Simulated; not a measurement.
Consider the ligand exchange at the Si–S bond: `CO[SiH](F)SC` + H₂S → `CO[SiH](F)S` + CH₃SH.

Isolated molecules relaxed with PBE0-D4/def2-TZVP; ΔE leaves out vibrations. CBS: MP2 limit from def2 TZ/QZ plus the TZ coupled-cluster correction, frozen cores. This one scheme is used for every species. Functionals use def2-TZVPP. B3LYP here is the variant with VWN-RPA as its local correlation; programs differ in this. Each species was taken in one conformer, which may not be the lowest.

`CO[SiH](F)SC`:

Z-matrix (Å, degrees):
```
C
O 1 1.414
H 1 1.093 2 110.4
H 1 1.094 2 111.6 3 121.3
H 1 1.090 2 108.0 3 -119.0
Si 2 1.617 1 127.4 3 -79.3
S 6 2.113 2 109.4 1 -54.4
F 6 1.600 2 111.6 1 64.8
H 6 1.474 2 107.4 1 -179.1
C 7 1.820 6 99.1 2 168.7
H 10 1.089 7 106.5 6 179.6
H 10 1.088 7 110.8 6 -61.6
H 10 1.090 7 111.2 6 61.3
```

H₂S:

Cartesian coordinates in Å:
```
S 0.003 0.388 0.483
H 0.369 -0.892 0.317
H -0.371 0.503 -0.800
```

`CO[SiH](F)S`:

Cartesian coordinates in Å:
```
C 0.874 -0.792 1.140
O -0.280 -0.440 0.400
Si -0.259 0.418 -0.978
F 0.603 1.738 -0.721
S -2.248 0.864 -1.518
H 0.551 -1.353 2.017
H 1.546 -1.423 0.550
H 1.419 0.098 1.469
H 0.389 -0.285 -2.104
H -2.594 1.174 -0.256
```

CH₃SH:

```xyz
6

C    -0.410    0.086    0.257
S     1.310    0.356   -0.224
H    -1.090    0.261   -0.576
H    -0.624    0.814    1.039
H    -0.560   -0.914    0.663
H     1.373   -0.604   -1.160
```

Problem. Is it downhill or uphill in electronic energy at CCSD(T)/CBS, and by how much? (Best estimate.)

Solution. The program gave: Uphill: ΔE = +5.2 kJ/mol.

Problem. What do these levels give: PBE0-D4, PBE, r2SCAN, PBE0, B3LYP, CCSD(T)/def2-TZVPP? (An estimate is asked.)

Solution. The program gave: PBE0-D4 4.9, PBE 1.9, r2SCAN 3.6, PBE0 1.5, B3LYP 0.4, CCSD(T)/def2-TZVPP 4.2 kJ/mol.

Largest T1 diagnostic among the species: 0.012.

The D4 term adds +6.0 kJ/mol with B3LYP and +3.5 kJ/mol with PBE0; it sums over pairs of atoms, weighted by their polarisabilities, and B3LYP, whose exchange is more repulsive, gets the larger term. In def2-TZVPP, CCSD(T) changes the Hartree–Fock value by +5.8 kJ/mol (the triples alone add +1.2 kJ/mol) and MP2 changes it by +6.6 kJ/mol.

Wall-clock times of runs on species here (3 to 13 atoms): PBE0-D4/def2-TZVPP single point (4 runs), 0.25 to 3.3 s each on 2 to 4 threads, plus one NVIDIA H100 GPU for one of the runs; CCSD(T)/def2-TZVPP single point (4 runs), 0.3 to 95 s each on 2 to 4 threads, plus one NVIDIA H100 GPU for one of the runs; PBE0-D4/def2-TZVP vibrational analysis (3 runs), 2.9 s to 2.4 min each on 2 to 4 threads; PBE0-D4/def2-TZVP relaxation (4 runs), 0.6 to 60 s each on 2 to 4 threads, plus one NVIDIA H100 GPU for one of the runs. They ran on various AMD EPYC and Intel Xeon processors (where recorded). Some hosts and some GPUs were shared with other jobs. The program was a development build.
